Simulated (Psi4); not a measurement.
Input for Psi4:
```
memory 2 GB

molecule mol {
0 1
C     1.536347    0.137752    0.145122
C     0.193483   -0.179740   -0.462145
C    -0.916156   -0.691991    0.404513
C    -0.986708    0.693787   -0.163987
H     2.149438   -0.760224    0.207844
H     1.415843    0.542730    1.147253
H     2.066397    0.870880   -0.461298
H     0.256510   -0.587666   -1.464328
H    -1.580161   -1.445125    0.008177
H    -0.726248   -0.796393    1.462120
H    -1.699127    0.891617   -0.950446
H    -0.844450    1.525328    0.509659
}

set {
  basis def2-svp
  reference rhf
  freeze_core true
}

energy('ccsd(t)')
print_variables()
```

What does this run give for the number of basis functions, MP2 correlation energy, coupled-cluster correlation energy (without the perturbative part), nuclear repulsion energy, total energy?


```
Item                                                                        Result
------------------------------------------------------------------  --------------
number of basis functions                                                       96
MP2 correlation energy                                                  -0.5666 Eh
coupled-cluster correlation energy (without the perturbative part)      -0.6166 Eh
nuclear repulsion energy                                               124.7919 Eh
total energy                                                        -156.622508 Ha
```
